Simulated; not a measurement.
`C[Se][InH][F]` → `[CH3][In]([F])[SeH]`  (isomerisation)

Gas-phase electronic energies from the program, PBE0-D4/def2-TZVP geometries. CCSD(T)/CBS adds triple-zeta CCSD(T) − MP2 to the extrapolated MP2 energy (def2 sets, frozen cores). DFT in def2-TZVPP. HSE06 is defined as in plane-wave codes. def2 core potentials past Kr. For In, Se outer-core shells are correlated without core-valence functions, which leaves a few kJ/mol of doubt a bond. Scalar relativity is left out up to krypton. Each species was taken in one conformer, which may not be the lowest.

(1) Is it downhill or uphill in electronic energy at CCSD(T)/CBS, and by how much? (Estimate.)

(2) What do these levels give: LDA (SPW92), HSE06-D4, r2SCANh, r2SCAN0, BHLYP, SCS-MP2/def2-TZVPP? (Estimate.)

Largest T1 diagnostic among the species: 0.014.

Answers

(1) Computed: Downhill: ΔE = -42.5 kJ/mol.

(2) The calculation gave: LDA (SPW92) -35.2, HSE06-D4 -38.0, r2SCANh -39.5, r2SCAN0 -39.8, BHLYP -40.1, SCS-MP2/def2-TZVPP -42.9 kJ/mol.

The D4 term adds +3.6 kJ/mol with B3LYP and +1.7 kJ/mol with PBE0; it sums over pairs of atoms, weighted by their polarisabilities, and B3LYP, whose exchange is more repulsive, gets the larger term. In def2-TZVPP, CCSD(T) changes the Hartree–Fock value by −3.2 kJ/mol (the triples alone add +0.5 kJ/mol) and MP2 changes it by −6.7 kJ/mol. Leaving LDA and LC-ωPBE aside and taking each functional with its dispersion term where it has one, the values, not all of them listed here, spread over 10.0 kJ/mol, from B2PLYP to B97M-V. LDA lies +3.5 kJ/mol from PBE without D4.

B3LYP here is the variant with VWN-RPA as its local correlation; programs differ in this.

Wall times of runs on species here (8 atoms): LC-wPBE/def2-TZVPP single point (2 runs), 2.8 to 2.9 s each; PBE0-D4/def2-TZVPP single point (2 runs), 3 to 3.3 s each; B97M-V/def2-TZVPP single point (2 runs), 9 to 10 s each; PBE0-D4/def2-TZVP relaxation (2 runs), 33 s to 2.2 min each; PBE0-D4/def2-TZVP vibrational analysis (2 runs), 1.9 to 2.2 min each; CCSD(T)/def2-TZVPP single point (2 runs), 2.7 to 3.1 min each. They ran on 4 threads of Arm Neoverse V1 (where recorded). Some hosts were shared, and the program was a development build.
